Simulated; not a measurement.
Trial structure: H9Si4 (intended: SMILES [SiH2][SiH]([SiH3])[SiH3]), all coordinates scaled by 0.88.

```xyz
13

Si     0.0538     2.1431     0.1286
Si    -0.0087     0.2042    -0.4283
Si    -1.6175    -0.9604     0.1076
Si     1.7699    -0.7197    -0.0110
H     -0.6010     3.0681    -0.4895
H     -0.1021     2.4396     1.3753
H     -0.0721     0.3063    -1.7316
H     -2.1253    -1.6717    -0.8416
H     -2.5750    -0.2169     0.5543
H     -1.3063    -1.7720     1.0615
H      1.6081    -1.9048     0.4704
H      2.5164    -0.8548    -1.0520
H      2.4596    -0.0612     0.8562
```
Charge 0, spin multiplicity 2.

The numbers are results of B3LYP (VWN5)/def2-TZVP, unrestricted as run, not measurements.

After 21 energy evaluations the energy has fallen by 631.7 kJ/mol and the intended bonds are there. The end point (C1): minimum.

Final geometry:
Distances (Å): Si1–Si2 2.338, Si1–H5 1.488, Si1–H6 1.487, Si2–Si3 2.361, Si2–Si4 2.355, Si2–H7 1.490, Si3–H8 1.486, Si3–H9 1.484, Si3–H10 1.484, Si4–H11 1.484, Si4–H12 1.484, Si4–H13 1.484; angles (°): Si2–Si1–H5 114.2, Si2–Si1–H6 113.4, H5–Si1–H6 109.1, Si1–Si2–Si3 111.5, Si1–Si2–Si4 110.2, Si1–Si2–H7 107.4, Si3–Si2–Si4 111.1, Si3–Si2–H7 108.1, Si4–Si2–H7 108.3, Si2–Si3–H8 111.0, Si2–Si3–H9 110.3, Si2–Si3–H10 109.6, H8–Si3–H9 108.7, H8–Si3–H10 108.6, H9–Si3–H10 108.7, Si2–Si4–H11 110.3, Si2–Si4–H12 110.7, Si2–Si4–H13 110.0, H11–Si4–H12 108.7, H11–Si4–H13 108.5, H12–Si4–H13 108.6.

At the end point <S²> = 0.75. Bonds are judged by distance (1.2 times the sum of covalent radii, 1.32 for bridging hydrogen, 1.5 where pieces are held stiffly; atoms across a flat four-ring of two O, N, S or halogen bridges, and doubly bridged s-block atoms, are not joined).
